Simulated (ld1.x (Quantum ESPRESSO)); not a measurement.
**lutetium (Lu): TM pseudisation with LDA (PZ), scalar-relativistic reference atom.**

Lu (Z = 71), norm-conserving Troullier–Martins (Kleinman–Bylander form), made with ld1.x (Quantum ESPRESSO) 7.5 (LDA (PZ), scalar-relativistic). Core [Kr] 4d10, reference 4f14 5s2 5p6 5d1 6s2 6p0. Waves: 5s (bound): rc 1.60 bohr; 5p (bound): rc 1.45 bohr; 4f (bound): rc 1.15 bohr; 5d (bound): rc 2.60 bohr. Local part: the d channel. Core correction: Bessel-smoothed model core inside 0.70 bohr.

Occupied shells without a wave of their own: 6s. They enter only through the test configuration that unscreens the potential, and ld1.x also counts them in the model core charge.

All-electron outer shells of the reference configuration (LDA (PZ), scalar-relativistic, ld1.x):

```csv
shell,level (eV),outermost node (bohr),outermost maximum (bohr)
4p,-357.47,0.25,0.47
4d,-191.71,0.23,0.48
5s,-61.19,0.57,1.04
5p,-31.78,0.61,1.19
4f,-9.81,–,0.47
6s,-4.81,1.41,3.00
5d,-1.92,0.68,1.84
6p,-1.40,1.73,4.32
```

Results:

```json
{"Cutoffs needed": "over 300 Ry and over 300 Ry (the cutoffs (Ry, on a coarse ladder) from which the occupation-weighted sum of valence levels, in a spherical-Bessel basis at the reference potential, stays within 10 and 1 mRy of its value at 400 Ry)", "Ghost test": "ghost state, extra bound levels that the all-electron valence spectrum of the same l lacks: s at -412.2 eV; a true bound ghost makes a file unfit for plane-wave use (spherical-Bessel basis up to 400 Ry, 20 bohr box)", "Configuration tests": "4 of 9 tests not solved or not reliable; not counted: 4f13 5s2 5p6 5d2 6s2 6p0 (solver errors, printed error -6810 eV); 4f14 5s1 5p6 5d1 6s2 6p0 (solver errors, printed error -6585 eV); 4f14 5s2 5p6 5d0 6s2 6p0 (solver errors, printed error -11.1 eV); 1 more"}
```

Note: ghost state, extra bound levels that the all-electron valence spectrum of the same l lacks: s at -412.2 eV. A true bound ghost makes a file unfit for plane-wave use. The potential misses its own reference levels by up to 0.5 eV. ld1.x takes every shell without a wave as core, so the model core holds the 6s electrons as well and exchange and correlation see them twice. This cancels in the reference configuration, but the file is broken for other ones, and its errors say nothing about a proper core correction.

Generation and tests took about 5.4 s on one core of a shared server CPU.
